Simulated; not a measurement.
Total energies of C2H9GaSi (`[SiH3]C[CH2][GaH2]`).

```xyz
13

Si   -1.511    0.444    0.148
C     0.197    0.985    0.670
C     1.077   -0.273    0.607
Ga    0.824   -1.122   -1.184
H    -1.265   -0.421   -1.078
H    -2.151   -0.453    1.144
H    -2.466    1.508   -0.257
H     0.546    1.734   -0.050
H     0.197    1.468    1.653
H     2.132   -0.025    0.761
H     0.800   -0.978    1.395
H     1.095   -0.213   -2.443
H     0.524   -2.654   -1.366
```

Charge 0, multiplicity 1. Correlated methods include outer-core shells of Ga, which these sets cover unevenly. Scalar relativity is left out up to krypton. Geometry: relaxed with PBE0-D4/def2-TZVP. It is one conformer, not always the lowest. Basis def2-TZVPP.

RPA on PBE orbitals: Hartree–Fock energy of these orbitals -2293.09800 Eh, correlation -1.25716 Eh (frozen core).

| functional | energy without D4 (Eh) | D4 term (kJ/mol) |
| --- | --- | --- |
| PBE | -2295.41277 | -30.1 |
| BLYP | -2295.98499 | -65.4 |
| r2SCAN | -2295.89353 | -7.2 |
| PBE0 | -2295.50365 | -25.5 |
| B3LYP | -2296.06542 | -48.7 |
| r2SCAN0 | -2295.85903 | -8.6 |
| HSE06 (plane-wave form) | -2295.49050 | -23.9 |
| BHLYP | -2295.90250 | -39.4 |
| CAM-B3LYP | -2296.05699 | -26.1 |
| LC-ωPBE | -2295.60076 | – |
| ωB97X-V | -2295.74224 | – |
| ωB97M-V | -2295.79518 | – |
| B2PLYP | -2295.41244 | – |
| PBE-QIDH | -2295.07417 | – |

Q: Give the same for LDA (SPW92), revPBE, B97M-V, r2SCANh. (An estimate is asked.)

A: the program gave:
```json
{"functional": "LDA (SPW92)", "energy without D4 (Eh)": "-2290.99479", "D4 term (kJ/mol)": "–"}
{"functional": "revPBE", "energy without D4 (Eh)": "-2295.75268", "D4 term (kJ/mol)": "-86.5"}
{"functional": "B97M-V", "energy without D4 (Eh)": "-2295.54856", "D4 term (kJ/mol)": "–"}
{"functional": "r2SCANh", "energy without D4 (Eh)": "-2295.87913", "D4 term (kJ/mol)": "-7.8"}
```

B3LYP takes the VWN-RPA correlation (the form of Gaussian; ORCA's B3LYP/G). HSE06 is the plane-wave form, built on full-range PBE exchange. The double hybrids freeze the cores in their second-order part.

LC-ωPBE has ω = 0.4 bohr⁻¹.

Wall times of runs on this molecule (13 atoms): LC-wPBE/def2-TZVPP single point, 4 s; PBE0-D4/def2-TZVPP single point, 4.8 s; wB97X-V/def2-TZVPP single point, 13 s; wB97M-V/def2-TZVPP single point, 17 s; PBE0-D4/def2-TZVP relaxation, 65 s; PBE0-D4/def2-TZVP vibrational analysis, 3.8 min. They ran on 4 threads of Arm Neoverse V1. The hosts were shared, and the program was a development build.
